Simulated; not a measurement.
```yaml
crystal:
  periodic: [false, false, false]
  atoms:
    - {symbol: W, position_ang: [0.452086, -0.005200, 0.328439]}
    - {symbol: S, position_ang: [0.492623, 0.088355, 2.486414]}
    - {symbol: S, position_ang: [2.498893, -0.123359, -0.353600]}
    - {symbol: O, position_ang: [-0.346428, 1.546211, -0.345792]}
    - {symbol: C, position_ang: [-0.254223, 2.954443, -0.312672]}
    - {symbol: H, position_ang: [-0.337761, 3.324093, 0.732007]}
    - {symbol: H, position_ang: [-1.083408, 3.378639, -0.916346]}
    - {symbol: H, position_ang: [0.715228, 3.288817, -0.740845]}
    - {symbol: O, position_ang: [-0.472625, -1.536580, -0.218553]}
    - {symbol: C, position_ang: [-0.421587, -2.946568, -0.171413]}
    - {symbol: H, position_ang: [0.533555, -3.315272, -0.603626]}
    - {symbol: H, position_ang: [-1.269109, -3.352105, -0.762195]}
    - {symbol: H, position_ang: [-0.507234, -3.301474, 0.878192]}
basis:
  gaussian: {orbitals: def2-SVP}
hamiltonian: {xc: {name: wB97M-V}}
```

```sh
$ dft run in.yaml --threads 4 --pin off --events-out ev --progress --plain --max-ram 8704MiB
```

Shortened log:

```
Functional definition: wB97M-V
1682 factors; their error is unknown
398 factors; integrals over basis functions are off by at most 2.3e-5 eV
mean field evaluation 1: about -29740.6331 eV, gradient 6.1e1 eV
mean field evaluation 2: about -29718.5618 eV, gradient 1.3e2 eV
mean field evaluation 4: about -29748.6581 eV, gradient 7.8e0 eV
mean field evaluation 8: about -29748.7966 eV, gradient 7.6e-2 eV
mean field evaluation 16: about -29748.8554 eV, gradient 4.2e-4 eV
mean field -29748.85543483 eV, -1093.2502727317 hartree, gradient 6.7e-5 eV, S^2 0.000000; 0 other end points of the search recorded, 0 dependent functions left out
reference -29748.85550957 eV, -1093.2502754783 hartree; 40, 40 occupied and 114, 114 virtual orbitals, 1682 factors
Total energy: -29748.85550957 eV, -1093.2502754783 hartree
```

Hardware: 4 threads of Intel Xeon Platinum 8259CL on a shared host. Wall time 15 s.

In the def2 sets W takes a core potential; there is no spin–orbit coupling.
